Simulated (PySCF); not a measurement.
Order these species by their calculated properties.

All species are isolated and taken at one optimised geometry, non-relativistic unless stated; the electronic structure was computed with PySCF and density fitting.

The conformers computed, where there is a choice (atom-mapped SMILES and torsion angles):
- `[CH2:1]=[CH:2][C@H:3]1[CH:4]=[CH:5][P@:6](=[CH2:7])([CH3:8])[CH:9]=[CH:10]1`: C1–C2–C3–C4 119°
- `[CH3:1][CH2:2][CH2:3][PH:4][c:5]1[cH:6][cH:7][cH:8][cH:9][cH:10]1`: C1–C2–C3–P4 -178°, C2–C3–P4–C5 -166°, C3–P4–C5–C6 -80°
- `[CH3:1][C:2]#[C:3][SiH2:4][O:5][SiH2:6][CH3:7]`: C3–Si4–O5–Si6 -7°, Si4–O5–Si6–C7 -5°
- `[CH2:1]=[C:2]([CH3:3])[Si@H:4]1[CH2:5][C@H:6]([C:7]#[N:8])[CH2:9]1`: C1–C2–Si4–C5 149°
- `[CH:1]#[C:2]/[CH:3]=[CH:4]/[S:5](=[O:6])(=[O:7])[OH:8]`: C3–C4–S5–O6 -139°, H–O8–S5–C4 -120°
- `[N:1]#[C:2][C@H:3]1[CH2:4][Si@H:5]([CH:6]2[CH2:7][CH2:8]2)[CH2:9]1`: C4–Si5–C6–C7 -61°
- `[CH3:1][CH:2]([CH3:3])[NH2+:4][c:5]1[cH:6][cH:7][cH:8][cH:9][cH:10]1`: C1–C2–N4–C5 169°, C2–N4–C5–C6 102°

The conformers of `C1=CP(C2=CCCC2)CC1` and `C[C@@H]1C[C@@H](F)[SiH2]O1` aren't listed.

(1) Rank by dipole moment, lowest first (PBE0/pcSseg-1 at GFN2-xTB geometries).
A. `CCCPc1ccccc1`
B. `CC([Si@H]1C[C@@H](C1)C#N)=C`
C. `O([SiH2]C#CC)[SiH2]C`
D. `C1=C[C@H](C=C[P@@]1(C)=C)C=C`

(2) Give the two extremes of that set in atomic units.

(3) Rank by HOMO–LUMO gap, lowest first (PBE0/pcSseg-1 at GFN2-xTB geometries).
A. `CC#C[SiH2]O[SiH2]C`
B. `C1CC(=CC1)P1C=CCC1`
C. `C#C/C=C/S(=O)(=O)O`
D. `N#C[C@H]1C[Si@H](C2CC2)C1`
E. `C=C[C@H]1C=C[P@](=C)(C)C=C1`
F. `O1[SiH2][C@@H](C[C@H]1C)F`
G. `CC(C)[NH2+]c1ccccc1`
H. `C=C(C)[Si@H]1C[C@H](C#N)C1`

(4) Give the two extremes of that set in kcal/mol.

(5) Rank by HOMO energy, highest first (PBE0/pcSseg-1 at GFN2-xTB geometries).
A. `C1=CP(C2=CCCC2)CC1`
B. `C[C@@H]1C[C@@H](F)[SiH2]O1`
C. `CC(C)[NH2+]C1=CC=CC=C1`
D. `CC#C[SiH2]O[SiH2]C`

(6) Give the two extremes of that set in hartree.

Results:

(1) A (1.37 D), C (2.43 D), D (3.41 D), B (4.99 D).

(2) `CCCPc1ccccc1`: 0.54 au; `C=C(C)[Si@H]1C[C@H](C#N)C1`: 1.96 au.

(3) E (4.46 eV), C (5.93 eV), B (6.16 eV), G (6.92 eV), H (7.05 eV), A (7.63 eV), D (8.21 eV), F (8.44 eV).

(4) `C=C[C@H]1C=C[P@](=C)(C)C=C1`: 103 kcal/mol; `C[C@@H]1C[C@@H](F)[SiH2]O1`: 195 kcal/mol.

(5) A (-6.21 eV), D (-7.73 eV), B (-7.95 eV), C (-11.60 eV).

(6) `CC(C)[NH2+]c1ccccc1`: -0.426 Eh; `C1=CP(C2=CCCC2)CC1`: -0.228 Eh.

Cost: 9 timed runs behind this (PBE0/pcSseg-1 NMR shielding; inputs of 12 to 24 atoms) took 21 s to 3.1 min of wall time each (median 59 s), on one thread of various Arm Neoverse and Intel Xeon processors (where recorded). Some hosts were shared with other jobs, which can slow a run.
